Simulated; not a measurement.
Reaction (isomerisation): `OC(F)([SiH3])[SiH3]` → `O[SiH](F)C[SiH3]`

Program: an electronic-structure code. Geometries: PBE0-D4/def2-TZVP. ΔE: electronic, gas phase. CBS: MP2 limit from def2 TZ/QZ plus the TZ coupled-cluster correction, frozen cores. DFT in def2-TZVPP. B3LYP here is the variant with VWN-RPA as its local correlation; programs differ in this. One conformer a species, not always the lowest.

```
             level  ΔE (kJ/mol)  difference from CCSD(T)/CBS
            PBE-D4       -411.2                         44.6
         r2SCAN-D4       -442.0                         13.8
           PBE0-D4       -432.5                         23.3
          B3LYP-D4       -433.7                         22.1
           ωB97X-V       -433.3                         22.5
           ωB97M-V       -442.7                         13.1
            B2PLYP       -449.5                          6.3
               PBE       -412.4                         43.4
            r2SCAN       -442.3                         13.5
              PBE0       -433.5                         22.3
             B3LYP       -435.7                         20.1
     HF/def2-TZVPP       -466.0                        -10.2
    MP2/def2-TZVPP       -471.4                        -15.6
SCS-MP2/def2-TZVPP       -461.4                         -5.6
   CCSD/def2-TZVPP       -455.4                          0.4
CCSD(T)/def2-TZVPP       -450.0                          5.8
     HF/def2-QZVPP       -469.5                        -13.7
    MP2/def2-QZVPP       -476.0                        -20.2
SCS-MP2/def2-QZVPP       -466.5                        -10.7
      HF/CBS(def2)       -470.0                        -14.2
     MP2/CBS(def2)       -477.3                        -21.5
    CCSD/CBS(def2)       -461.2                         -5.4
       CCSD(T)/CBS       -455.8                            0
```

Largest T1 diagnostic among the species: 0.013.

From PBE to PBE0 (25 % exact exchange), in def2-TZVPP and without D4, ΔE moves by −21.1 kJ/mol.

CCSD(T)/CBS has its own doubt, a few kJ/mol and more with outer-core shells, so smaller differences from it don't rank the levels.

Wall-clock times of runs on species here (12 atoms): PBE-D4/def2-TZVPP single point (2 runs), 3.1 to 4.1 s each; r2SCAN-D4/def2-TZVPP single point (2 runs), 5.5 to 7.5 s each; B97M-V/def2-TZVPP single point, 11 s; wB97M-V/def2-TZVPP single point (2 runs), 17 to 21 s each; PBE0-D4/def2-TZVP relaxation (2 runs), 43 to 72 s each; CCSD(T)/def2-TZVPP single point (2 runs), 3.8 to 4.8 min each. They ran on 4 threads of Arm Neoverse V1. The hosts were shared with other jobs. The program was a development build.
